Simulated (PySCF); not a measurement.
Computed structure and properties of Ra(SH)2

System: Ra(SH)2 (singlet); start: template (C2). Method: PySCF 2.14.0, RKS PBE0, Ra CRENBL with ECP78, S def2-SVP, H def2-SVP; non-relativistic Hamiltonian with scalar-relativistic core potentials where named; density fitting; no spin-orbit coupling.

Input of the relaxation:

```python
mol = gto.M(atom='''
Ra     0.00000    -0.00000    -0.27616
S      2.80080    -0.00000     0.97724
H      3.61500    -0.33650    -0.03406
S     -2.80080     0.00000     0.97724
H     -3.61500     0.33650    -0.03406''',
    basis={'Ra': 'CRENBL', 'S': 'def2-SVP', 'H': 'def2-SVP'},
    ecp={'Ra': 'CRENBL'},
    charge=0, spin=0)
mf = dft.RKS(mol, xc='PBE0')
mf.grids.atom_grid = (50, 194)
mf = mf.density_fit()  # fitting sets: Ra AutoAux, S def2-universal-JKFIT, H def2-universal-JKFIT
mf.conv_tol = 1e-08; mf.max_cycle = 55
mf.kernel(dm0)  # dm0: converged density of the start geometry
# quasi-Newton relaxation in Cartesian coordinates to a largest gradient under 0.00045 Eh/bohr, steps kept in the point group
```

Run from Python with OMP_NUM_THREADS=2; the lines above give its settings. Where DIIS fails, smearing, a level shift and second-order steps follow.
It took 42 s on 2 threads of Arm Neoverse V1, with other jobs on the host, from the converged density of the start.

Course of the relaxation:

| step | energy above end (eV) | largest force component within the symmetry (eV/Å) |
| --- | --- | --- |
| 0 | 0.1342 | 0.645 |
| 1 | 0.0951 | 0.306 |
| 2 | 0.0551 | 0.229 |
| 3 | 0.0402 | 0.250 |
| 4 | 0.0114 | 0.095 |
| 5 | 0.0080 | 0.113 |
| 6 | 0.0078 | 0.057 |
| 7 | 0.0076 | 0.043 |
| 13 | 0.0019 | 0.011 |
| 14 | 0.0013 | 0.014 |
| 15 | 0.0012 | 0.013 |
| 16 | 0.0003 | 0.007 |
| 17 | 0.0000 | 0.006 |
| 18 | 0.0000 | 0.005 |
(The steps between are left out.)

Relaxed geometry (C2, nearly planar):

```xyz
5

Ra    0.0000    0.0000   -0.5333
S     2.4675   -0.2180    1.0644
H     3.3105   -0.1448    0.0073
S    -2.4675    0.2180    1.0644
H    -3.3105    0.1448    0.0073
```

```tsv
contact	Å
Ra1–S2 (SH)	2.948
Ra1–S4 (SH)	2.948
```

On the finer grid (75, 302):

```
HOMO                                                          : -5.88 eV
LUMO                                                          : -2.09 eV
Dipole about the centre of mass                               : 9.89 D
Set of Mulliken populations of Ra1 outside the core potential : s 2.20, p 6.16, d 0.68
D3(BJ) dispersion energy (not in the energies)                : -0.098 eV
```

```tsv
atom	Mulliken (e)	Löwdin (e)	spin (e)
Ra1	0.96	0.56	0.00
S2	-0.54	-0.26	0.00
H3	0.05	-0.02	0.00
S4	-0.54	-0.26	0.00
H5	0.05	-0.02	0.00
```

On the grid (50, 194), as all that follows. Harmonic modes: a minimum within the noise of the softest modes; lowest 47 cm⁻¹ (negative: unstable), highest 2686 cm⁻¹, zero-point energy 0.417 eV.

Taking off one SH (charge -1, singlet; the rest: singlet) in vacuum, both parts rigid, costs 7.07 eV; the small basis without counterpoise inflates it. Most of it is the attraction of opposite charges; other ways to part are cheaper, and one spin state was tried for the rest.

Rigid scan of SH along the line from its metal:

(distance to S2 (Å), energy (eV)): (2.65, 0.411), (2.75, 0.163), (2.85, 0.036), (2.95, 0.000), (3.05, 0.029), (3.15, 0.103), (3.35, 0.339), (3.65, 0.784), (4.05, 1.386), (4.55, 2.031)

One start shape was tried, so this needn't be the lowest isomer.
